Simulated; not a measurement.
Values are calculated unless marked as measured or tabulated.
Question: The mean radii <r> (bohr) of the occupied orbitals of an atom or ion are listed with their occupations. Level of theory: Dirac Kohn-Sham, PBE, spin-unpolarised, spherical densities, finite nucleus; Fermi nuclear charge, rms radius of each element as measured or else 0.836 A^(1/3) + 0.57 fm (a radial shooting solver on a logarithmic mesh with Libxc functionals).

| orbital | occ. | <r> |
|---|---|---|
| 1s1/2 | 2 | 0.01388 |
| 2s1/2 | 2 | 0.05750 |
| 2p1/2 | 2 | 0.04660 |
| 2p3/2 | 4 | 0.05668 |
| 3s1/2 | 2 | 0.1496 |
| 3p1/2 | 2 | 0.1405 |
| 3p3/2 | 4 | 0.1586 |
| 3d3/2 | 4 | 0.1368 |
| 3d5/2 | 6 | 0.1422 |
| 4s1/2 | 2 | 0.3247 |
| 4p1/2 | 2 | 0.3229 |
| 4p3/2 | 4 | 0.3584 |
| 4d3/2 | 4 | 0.3548 |
| 4d5/2 | 6 | 0.3653 |
| 4f5/2 | 6 | 0.3528 |
| 4f7/2 | 8 | 0.3579 |
| 5s1/2 | 2 | 0.6514 |
| 5p1/2 | 2 | 0.6699 |
| 5p3/2 | 4 | 0.7288 |
| 5d3/2 | 1 | 0.7742 |

Name the element and its charge. Open shells, if any, fill j = l - 1/2 first.

Answer: Z = 91, protactinium, charge +22: Pa22+ in [Xe] 4f14 5d1. The 1s radius gives Z: for a bare nucleus <r> = (2 gamma + 1)/(2Z) with gamma = sqrt(1 - (Z/c)^2), 0.01371 bohr for Z = 91, and screening makes it slightly larger (0.01388 here). The occupations add up to 69, and the charge is Z minus that.

The calculation behind this took 0.16 s (wall time) on one thread (processor not recorded).
